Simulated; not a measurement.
`[CH3][AlH][SnH2][SiH3]` + `C/N=C\N` → `C/N=C/N[SiH3]` + `[CH3][AlH][SnH3]`  (cleavage of the Si–Sn bond)

Calculated with an electronic-structure code (gas phase, PBE0-D4/def2-TZVP geometries, no zero-point term in ΔE). CCSD(T)/CBS adds triple-zeta CCSD(T) − MP2 to the extrapolated MP2 energy (def2 sets, frozen cores). Double bonds are as drawn, so ΔE can hold a change between cis and trans. Functionals use def2-TZVPP. B3LYP here is the variant with VWN-RPA as its local correlation; programs differ in this. def2 core potentials past Kr. For Sn outer-core shells are correlated without core-valence functions, which leaves a few kJ/mol of doubt a bond. Each species was taken in one conformer, which may not be the lowest.

`[CH3][AlH][SnH2][SiH3]`:

Cartesian coordinates in Å:
```
C 0.537 2.449 0.156
Al -1.145 1.472 0.318
Sn -1.216 -1.179 0.078
Si 1.090 -2.207 -0.386
H 0.725 3.034 1.063
H 1.402 1.807 -0.020
H 0.477 3.170 -0.667
H -2.493 2.272 0.594
H -2.261 -1.680 -1.186
H -1.833 -1.930 1.493
H 1.655 -1.647 -1.645
H 1.034 -3.688 -0.518
H 2.027 -1.872 0.721
```

`C/N=C\N`:

```xyz
10

C    -1.054   -0.824   -0.345
N    -0.993    0.574    0.005
C     0.153    1.059    0.244
N     1.364    0.424    0.178
H    -2.092   -1.115   -0.507
H    -0.498   -1.046   -1.267
H    -0.653   -1.475    0.447
H     0.227    2.116    0.501
H     1.387   -0.581    0.144
H     2.160    0.867    0.600
```

`C/N=C/N[SiH3]`:

```xyz
13

C    -0.720   -1.297    1.704
N    -0.114   -0.450    0.718
C    -0.754   -0.194   -0.342
N    -0.200    0.609   -1.297
Si    1.395    1.272   -1.034
H    -1.724   -1.649    1.420
H    -0.090   -2.173    1.885
H    -0.802   -0.764    2.656
H    -1.758   -0.585   -0.557
H    -0.742    0.787   -2.124
H     2.423    0.211   -0.917
H     1.650    2.073   -2.262
H     1.437    2.161    0.150
```

`[CH3][AlH][SnH3]`:

Z-matrix (Å, degrees):
```
C
Al 1 1.951
H 1 1.092 2 113.7
H 1 1.096 2 110.1 3 121.4
H 1 1.096 2 110.3 3 -121.7
Sn 2 2.662 1 122.1 3 -1.5
H 2 1.592 1 119.4 3 178.6
H 6 1.714 2 112.5 1 -119.8
H 6 1.714 2 112.5 1 121.1
H 6 1.714 2 113.7 1 0.6
```

**Question.** Is it downhill or uphill in electronic energy at CCSD(T)/CBS, and by how much? (Estimate.)

**Answer.** Computed: Downhill: ΔE = -27.4 kJ/mol.

**Question.** What do these levels give: PBE-D4, PBE0, B3LYP, HF/def2-TZVPP, MP2/def2-TZVPP, SCS-MP2/def2-TZVPP? (An estimate is asked.)

**Answer.** The program gave: PBE-D4 -16.3, PBE0 -19.9, B3LYP -30.6, HF/def2-TZVPP -46.4, MP2/def2-TZVPP -33.6, SCS-MP2/def2-TZVPP -38.3 kJ/mol.

Largest T1 diagnostic among the species: 0.013.

In def2-TZVPP, CCSD(T) changes the Hartree–Fock value by +13.6 kJ/mol (the triples alone add +1.7 kJ/mol) and MP2 changes it by +12.8 kJ/mol. From PBE to PBE0 (25 % exact exchange), in def2-TZVPP and without D4, ΔE moves by −3.9 kJ/mol.

Wall-clock times of runs on species here (10 to 13 atoms): PBE-D4/def2-TZVPP single point (4 runs), 2.3 to 3.4 s each on 2 to 4 threads; PBE0-D4/def2-TZVPP single point (4 runs), 2.7 to 4.6 s each on 2 to 4 threads; PBE0-D4/def2-TZVP relaxation (4 runs), 20 to 47 s each on 2 to 4 threads; PBE0-D4/def2-TZVP vibrational analysis (2 runs), 95 s to 2.6 min each on 2 threads; CCSD(T)/def2-TZVPP single point (4 runs), 33 s to 5.9 min each on 2 to 4 threads. They ran on various Arm Neoverse and Intel Xeon processors. The hosts were shared, so the times are rough. The program was a development build.
